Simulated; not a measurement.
Program: an electronic-structure code.

The input (input.yaml):

```yaml
crystal:
  periodic: [false, false, false]
  atoms:
    - { symbol: O, position_ang: [-1.721775, 1.955097, 1.586697] }
    - { symbol: "Y", position_ang: [0.005444, 0.92817, 1.416535] }
    - { symbol: F, position_ang: [1.423489, 1.081898, 2.826723] }
    - { symbol: O, position_ang: [0.336951, -0.301842, -0.207517] }
    - { symbol: Si, position_ang: [0.568291, -1.285194, -1.506648] }
    - { symbol: H, position_ang: [-2.541873, 2.442636, 1.669921] }
    - { symbol: H, position_ang: [1.96916, -1.186023, -2.012682] }
    - { symbol: H, position_ang: [-0.349304, -0.924061, -2.627854] }
    - { symbol: H, position_ang: [0.309617, -2.710682, -1.145185] }
basis:
  gaussian: { orbitals: def2-SVP }
hamiltonian:
  xc: cam_b3lyp
  dispersion: d4
neb:
  order_check: false
  images: 0
  f_tol: 0.05
  max_iterations: 8
  climbing: true
  final_atoms:
    - { symbol: O, position_ang: [-1.49763793, 1.58283825, 1.0154081] }
    - { symbol: "Y", position_ang: [0.15857152, 0.51712502, 0.62242797] }
    - { symbol: F, position_ang: [1.6054272, 0.70694118, 1.9846465] }
    - { symbol: O, position_ang: [3.508e-05, -1.54952412, -0.16569589] }
    - { symbol: Si, position_ang: [0.61787575, -1.00817422, -1.84170761] }
    - { symbol: H, position_ang: [-2.25786805, 2.11742505, 1.24589007] }
    - { symbol: H, position_ang: [1.67566983, -0.07479646, -1.1248948] }
    - { symbol: H, position_ang: [-0.37029006, 0.20185733, -1.74399307] }
    - { symbol: H, position_ang: [0.06821667, -2.49369303, 0.00790874] }
  initial_path:
    images:
      - { positions_ang: [[-1.721775, 1.955097, 1.586697], [0.005444, 0.92817, 1.416535], [1.423489, 1.081898, 2.826723], [0.336951, -0.301842, -0.207517], [0.568291, -1.285194, -1.506648], [-2.541873, 2.442636, 1.669921], [1.96916, -1.186023, -2.012682], [-0.349304, -0.924061, -2.627854], [0.309617, -2.710682, -1.145185]] }
      - { positions_ang: [[-1.7063111, 1.82864307, 1.35102154], [0.08156327, 1.09381676, 1.01906125], [0.90471094, 0.88756779, 2.70699974], [0.28519732, -0.37677947, -0.27975863], [0.58856866, -1.36209915, -1.53728695], [-2.02396948, 2.1362716, 2.00870236], [1.98159904, -1.13992871, -1.98453543], [-0.33619815, -1.04393846, -2.6453132], [0.22483951, -2.02355442, -0.63890069]] }
      - { positions_ang: [[-1.63159875, 1.70455682, 1.1605919], [0.13260578, 0.95680177, 0.7543589], [0.965357, 0.76258219, 2.42630758], [0.17289201, -0.79267352, -0.26581826], [0.60509691, -1.26975922, -1.64897348], [-1.92930116, 2.02786795, 1.86735872], [1.88376898, -0.76951986, -1.68860636], [-0.3431935, -0.66863235, -2.35069289], [0.14437273, -1.95122476, -0.25453611]] }
      - { positions_ang: [[-1.49763793, 1.58283825, 1.0154081], [0.15857152, 0.51712502, 0.62242797], [1.6054272, 0.70694118, 1.9846465], [3.508e-05, -1.54952412, -0.16569589], [0.61787575, -1.00817422, -1.84170761], [-2.25786805, 2.11742505, 1.24589007], [1.67566983, -0.07479646, -1.1248948], [-0.37029006, 0.20185733, -1.74399307], [0.06821667, -2.49369303, 0.00790874]] }
```

Launched with:

```bash
$ dft run input.yaml --threads 2 --pin off --max-ram 3072MiB --backend cpu --events-out ev --progress --plain --runs-dir out
```

What happens when this is run?

The program refused the input.

```
Error: 2 input errors — fix all and re-run
  1. invalid value for `neb.images`: must be ≥ 1; got 0
  2. invalid value for `neb.initial_path`: its number of entries is 4 where neb.images is 0 — a listed band holds both endpoints and every movable image in path order, neb.images + 2 = 2 entries, and is never re-spaced: set neb.images to 2, or list 2 entries
```

Run time: the CAM-B3LYP-D4/def2-SVP path search behind this (9 atoms in its input) lasted 0.03 s of wall time on 2 threads of Arm Neoverse V1. The host was shared, and the program was a development build.
